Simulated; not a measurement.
Species: Am81+. Configuration: [Ne] 3s2 3p2 (the NIST ground configuration). Calculated with a radial shooting solver on a logarithmic mesh with Libxc functionals: non-relativistic Kohn-Sham, LB94 model potential, spin-polarised, spherical densities, point nucleus; open shells are filled with parallel spins first (spin-orbit coupling, left out, can overturn this in heavy ions); relativity is left out, which matters for an element this heavy.

Normalised radial functions P(r) = r R(r), r in bohr:

```
   r/bohr * 2s up, o 2s down, + 3p up (the largest magnitude, 4.1, reaches the edge; | marks zero, & curves that meet)
0.0006575                             +  &
0.0009127                             +  &
 0.001257                             +    &
 0.001745                             +     &
 0.002422                             +       &
 0.003336                             |+        &
  0.00463                             |+          &
 0.006377                             | +           &
 0.008852                             |  +          &
  0.01229                             |    +      &
  0.01692                             |     & +
  0.02349                          &  |          +
  0.03261              &              |           +
  0.04491    &                        |         +
  0.06234  &                          | +
  0.08585         &          +        |
   0.1192          +         &        |
   0.1654           +               & |
   0.2278                    +        &
   0.3163                           + &
   0.4356                             &
```

2s up: eigenvalue -26136 eV, 1 radial node at r = 0.0213 bohr, <r> = 0.0656 bohr, 90 % of the charge inside 0.100 bohr. 2s down: eigenvalue -26136 eV, 1 radial node at r = 0.0213 bohr, <r> = 0.0657 bohr, 90 % of the charge inside 0.100 bohr. 3p up: eigenvalue -10848.0 eV, 1 radial node at r = 0.0668 bohr, <r> = 0.143 bohr, 90 % of the charge inside 0.211 bohr.

Run time: the run behind this took 0.08 s on one thread (processor not recorded).
